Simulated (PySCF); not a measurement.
C18Li (charge +1) with the pieces (SMILES) c1c#cc#cc#cc#cc#cc#cc#cc#cc#1 (charge 1, multiplicity 1), ωB97X-D3(BJ)/def2-SVP // B3LYP-D3(BJ)/def2-SVP (PySCF). The calculation was stopped at its time limit.

```python
import json, numpy as np
from pyscf import gto, dft
from fastk import lowrank_exchange
atoms = """
Li     0.372848    -0.385106    -0.000439
C      3.672485    -0.024474    -0.004646
C      3.427822     1.241437    -0.005262
C      2.750955     2.338250    -0.005182
C      1.787454     3.193633    -0.004518
C      0.581414     3.645210    -0.003327
C     -0.704867     3.712686    -0.001751
C     -1.915596     3.274443     0.000071
C     -2.924521     2.473947     0.001939
C     -3.527979     1.336389     0.003501
C     -3.743054     0.066628     0.004595
C     -3.458355    -1.189397     0.005196
C     -2.815201    -2.305664     0.005239
C     -1.818995    -3.122832     0.004583
C     -0.627808    -3.616739     0.003410
C      0.661297    -3.646270     0.001829
C      1.893574    -3.263273     0.000072
C      2.873549    -2.424171    -0.001822
C      3.515179    -1.304799    -0.003487
"""
def scf(charge, spin, dm0=None):
    mol = gto.M(atom=atoms, basis='def2-svp', ecp={}, charge=charge, spin=spin, verbose=4, max_memory=15120)
    mf = dft.KS(mol, xc='wb97x-d3bj').density_fit(auxbasis="def2-universal-jkfit")
    mf.grids.level = 3
    mf.conv_tol = 1e-8
    mf.max_cycle = 60
    mf.kernel(dm0)
    if not mf.converged:
        mf = mf.newton().run(mf.mo_coeff, mf.mo_occ).undo_soscf()
    return mf
mf = scf(1, 0)
lowrank_exchange(mf)  # same exchange matrices as the stock routine, built faster for response steps
e, occ = np.ravel(mf.mo_energy), np.ravel(mf.mo_occ)
ev = 27.211386245988
occupied, empty = np.sort(e[occ > 0]) * ev, np.sort(e[occ == 0]) * ev
print("highest occupied levels (eV):", np.round(occupied[-6:], 3))
print("lowest empty levels (eV):", np.round(empty[:6], 3))
res = dict(converged=bool(mf.converged), energy=mf.e_tot, dispersion=float(mf.get_dispersion()) if mf.do_disp() else 0.0, nlc=bool(mf.do_nlc()), nao=mf.mol.nao, cycles=mf.cycles,
           occupied=occupied[-8:].tolist(), empty=empty[:8].tolist(), dipole=mf.dip_moment().tolist(), s2=float(mf.spin_square()[0]),
           mulliken=mf.mulliken_pop(verbose=3)[1].tolist(), meta_lowdin=mf.mulliken_meta(verbose=3)[1].tolist())
mf.grids = dft.gen_grid.Grids(mf.mol).set(level=1).build()  # coarser grid for the response steps
res["stable_to_uks"] = bool(mf.stability(internal=False, external=True, return_status=True)[3])
for singlet, n in ((True, 6), (False, 3)):
    td = mf.TDA(); td.singlet = singlet; td.nstates = n; td.conv_tol = 1e-4; td.kernel(); td.analyze(verbose=3)
    res["singlets" if singlet else "triplets"] = dict(e=(td.e * ev).tolist(), converged=np.ravel(td.converged).tolist(), f=td.oscillator_strength().tolist() if singlet else None)
dm = mf.make_rdm1()
res["vertical"] = []
for charge, spin in [(2, 1), (0, 1)]:
    ion = scf(charge, spin, np.array([dm / 2, dm / 2]) if dm.ndim == 2 else dm.sum(0))
    res["vertical"].append(dict(charge=charge, spin=spin, energy=ion.e_tot, converged=bool(ion.converged), s2=float(ion.spin_square()[0]), homo=float(np.ravel(ion.mo_energy)[np.ravel(ion.mo_occ) > 0].max() * ev)))
json.dump(res, open("result.json", "w"))
```

The last lines of the output:

```
  alpha nocc = 56  HOMO = -0.225231537201112  LUMO = -0.077433570431967
  beta  nocc = 55  HOMO = -0.285252976030666  LUMO = -0.0777524244693354
  HOMO = -0.225231537201  LUMO = -0.0777524244693  gap/eV = 4.01311
cycle= 60 E= -692.537916967124  delta_E= -1.79e-09  |g|= 0.000126  |ddm|= 0.000366
SCF not converged.
SCF energy = -692.537916967124 after 60 cycles  <S^2> = 0.84541104  2S+1 = 2.0932377

******** <class 'pyscf.soscf.newton_ah.SecondOrderDFUKS'> ********
method = SecondOrderDFUKS
initial guess = minao
damping factor = 0
level_shift factor = 0
DIIS = <class 'pyscf.scf.diis.CDIIS'>
diis_start_cycle = 1
diis_space = 8
diis_damp = 0
SCF conv_tol = 1e-08
SCF conv_tol_grad = None
SCF max_cycles = 60
direct_scf = False
number electrons alpha = 56  beta = 55
XC library pyscf.dft.libxc version 7.1.2
    S. Lehtola, C. Steigemann, M. J. T. Oliveira, and M. A. L. Marques,  SoftwareX 7, 1–5 (2018)
XC functionals = wb97x-d3bj
    N. Mardirossian and M. Head-Gordon,  Phys. Chem. Chem. Phys. 16, 9904–9924 (2014)
radial grids:
    Treutler-Ahlrichs [JCP 102, 346 (1995); DOI:10.1063/1.469408] (M4) radial grids

becke partition: Becke, JCP 88, 2547 (1988); DOI:10.1063/1.454033
grids dens level: 3
symmetrized grids: False
small_rho_cutoff = 0
******** <class 'pyscf.df.df_jk.DFUKS'> Newton solver flags ********
SCF tol = 1e-08
conv_tol_grad = None
max. SCF cycles = 60
direct_scf = False
max_cycle_inner = 12
max_stepsize = 0.05
ah_start_tol = 1e+09
ah_level_shift = 0
ah_conv_tol = 1e-12
ah_lindep = 1e-14
ah_start_cycle = 1
ah_max_cycle = 40
ah_grad_trust_region = 2.5
kf_interval = 4
kf_trust_region = 5
canonicalization = True
Set conv_tol_grad to 0.0001
  alpha nocc = 56  HOMO = -0.22523159963639  LUMO = -0.0774357138750197
  beta  nocc = 55  HOMO = -0.285249895948293  LUMO = -0.0777593913027208
  HOMO = -0.225231599636  LUMO = -0.0777593913027  gap/eV = 4.01292
Initial guess E= -692.537916967124  |g|= 0.000126354
macro= 0  E= -692.53791587635  delta_E= 1.09077e-06  |g|= 0.000126354  1 KF 6 JK
macro= 1  E= -692.537917608334  delta_E= -1.73198e-06  |g|= 0.000191226  3 KF 24 JK
macro= 2  E= -692.537917758033  delta_E= -1.49699e-07  |g|= 0.000222168  2 KF 19 JK
macro= 3  E= -692.537922041412  delta_E= -4.28338e-06  |g|= 0.000617575  4 KF 31 JK
macro= 4  E= -692.537776750843  delta_E= 0.000145291  |g|= 0.00213948  3 KF 20 JK
macro= 5  E= -692.540547026037  delta_E= -0.00277028  |g|= 0.0110069  4 KF 30 JK
```
